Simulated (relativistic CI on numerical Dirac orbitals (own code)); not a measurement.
**Line list: Electric-dipole lines, Lv III**

Computed by Dirac-Coulomb-Breit CI, separate exchange-only KLI orbitals for each configuration, model QED, valence Slater integrals scaled by 0.85, P86 correlation energy added to each configuration (own radial code, finite nucleus).

Configurations in the expansion (outside the closed core [Rn] 5f14 6d10): 7s2.7p2, 7s2.7p.7d, 7s2.7p.8s, 7s.7p3, 7s2.7p.7f, 7s2.7d2, 7s2.7p.8p, 7s2.6f2, 7s2.7p.9s, 7s2.7p.6f, 7p4, 7s2.7p.8d, 7s2.7p.9p, 7s.7p2.7d, 7s2.7f2, 7s2.7p.10s, 7s2.7p.9d, 7s2.7p.10p, 7s2.5g2, 7s2.7p.8f, 7s2.7p.5g, 7s2.8s2, 7s2.6f.7d, 7s.7p2.7f, 7s2.7d.8s, 7s2.5g.6f, 7s2.7d.7f, 7s.7p2.8s, 7s2.8s.8p, 7s2.5g.7d, 7s.7p.8s2. Levels of other configurations are missing.

```tsv
λ vac (Å)	Lower	Upper	A (s⁻¹)	gf	Branching (%)
532.19	7s2.7p2 3P_0 [1]	7s2.7p.8d 3D°_1 [27]	7.56e+09	9.63e-01	93.0
582.51	7s2.7p2 3P_0 [1]	7s.7p3 3D°_1 [19]	1.43e+10	2.19e+00	91.6
692.58	7s2.7p2 3P_0 [1]	7s2.7p.7d 3D°_1 [10]	5.15e+09	1.11e+00	91.1
794.05	7s2.7p2 3P_1 [2]	7s2.7p.8d 3P°_2 [28]	1.20e+09	5.66e-01	66.9
821.36	7s2.7p2 1D_2 [3]	7s2.7p.8d 3F°_3 [25]	6.35e+08	4.50e-01	63.6
946.88	7s2.7p2 1D_2 [3]	7s.7p3 3D°_1 [19]	1.16e+09	4.67e-01	7.4
1016.0	7s2.7p2 3P_1 [2]	7s.7p3 5S°_2 [14]	2.52e+09	1.95e+00	72.7
1057.2	7s2.7p2 1D_2 [3]	7s.7p3 5S°_2 [14]	9.45e+08	7.92e-01	27.3
1236.6	7s2.7p2 3P_1 [2]	7s2.7p.7d 3D°_2 [8]	1.40e+09	1.61e+00	99.5
1241.9	7s2.7p2 1D_2 [3]	7s2.7p.7d 3F°_3 [12]	2.58e+09	4.17e+00	100.0
1335.4	7s2.7p2 1D_2 [3]	7s2.7p.7d 3F°_2 [7]	3.43e+08	4.59e-01	98.5
1605.0	7s2.7p2 3P_1 [2]	7s2.7p.8s 3P°_0 [4]	1.55e+09	5.99e-01	100.0
1698.0	7s2.7p2 1D_2 [3]	7s2.7p.8s 3P°_1 [5]	1.07e+09	1.39e+00	45.1
2492.5	7s2.7p.8p 3D_1 [11]	7s2.7p.8d 3F°_2 [24]	3.68e+08	1.71e+00	75.0
2766.9	7s2.7p.8s 3P°_1 [5]	7s2.7p.8p 3D_2 [16]	4.85e+08	2.78e+00	87.0
2768.0	7s2.7p.8s 3P°_0 [4]	7s2.7p.8p 3P_1 [15]	3.33e+08	1.15e+00	57.3
2801.0	7s2.7p.8s 3P°_1 [5]	7s2.7p.8p 3P_1 [15]	1.63e+08	5.76e-01	28.1
3364.6	7s2.7p.7d 3F°_2 [7]	7s2.7p.6f 3G_3 [17]	3.22e+08	3.82e+00	91.3
3447.7	7s2.7p.7d 3D°_1 [10]	7s2.7p.6f 3F_2 [21]	2.77e+08	2.47e+00	75.0
3541.2	7s2.7p.7d 3D°_2 [8]	7s2.7p.6f 3D_3 [18]	2.63e+08	3.46e+00	94.2
3635.6	7s2.7p.8p 3P_1 [15]	7s2.7p.8d 3P°_2 [28]	3.09e+08	3.06e+00	17.3
3743.0	7s2.7p.8p 3D_2 [16]	7s2.7p.8d 3F°_3 [25]	3.40e+08	5.00e+00	34.1
3880.6	7s2.7p.7d 3F°_3 [12]	7s2.7p.6f 3G_4 [20]	2.72e+08	5.52e+00	100.0
4719.3	7s2.7p.8s 3P°_0 [4]	7s2.7p.8p 3D_1 [11]	4.37e+07	4.37e-01	33.0
4816.1	7s2.7p.8s 3P°_1 [5]	7s2.7p.8p 3D_1 [11]	8.65e+07	9.03e-01	65.5
5586.3	7s2.7p.8p 3D_2 [16]	7s2.7p.9s 3P°_1 [23]	1.51e+08	2.11e+00	14.5
5693.6	7s2.7p.7d 3D°_2 [8]	7s2.7p.8p 3P_1 [15]	7.79e+07	1.14e+00	13.4
6486.4	7s2.7p.9s 3P°_0 [22]	7s2.7p.9p 3P_1 [30]	7.27e+07	1.38e+00	22.3
6545.8	7s2.7p.9s 3P°_1 [23]	7s2.7p.9p 3D_2 [31]	1.03e+08	3.30e+00	32.3
6889.9	7s2.7p.7d 3F°_3 [12]	7s2.7p.8p 3D_2 [16]	5.34e+07	1.90e+00	9.6
```

Terms are leading LS components. Brackets give the number of a level in order of energy, since labels repeat. The list gives strong lines, with weight on those to low levels, without lines whose two gauges differ by over a factor of 2.5, among the lowest 31 of 431 levels, so that lines to higher ones, which can be the strongest, are missing, and without lines across small gaps between configurations, and without 21 lines that miss the measured interval by over 3.5 %, start from a term whose rates miss tabulated ones by over 60 %, have gauges far apart or, lacking measured levels, span too small a gap for the errors found; lines with a level outside our table were not tested and can miss by more. Levels whose partners in the same complex of configurations lie outside the list can be far off, and so can their lines. Rates are taken at the computed energies, electric ones in the length gauge.

Correlation outside the listed configurations is missing or only estimated: errors of thousands of cm⁻¹ between configurations and terms are usual at this charge. Rates and lifetimes follow the computed energies and can be off by large factors. The fine structure of a lone outer electron comes out too small, for d and f at times inverted, and misplaced configurations move strength between like terms.

LS names give the leading component of a level, which can be under half, so a name can repeat, a term be missing and a line seem to break the LS rules.

A run of the calculation behind this needed 5.6 s of wall time on one thread of Arm Neoverse V2. The host was shared with other jobs.
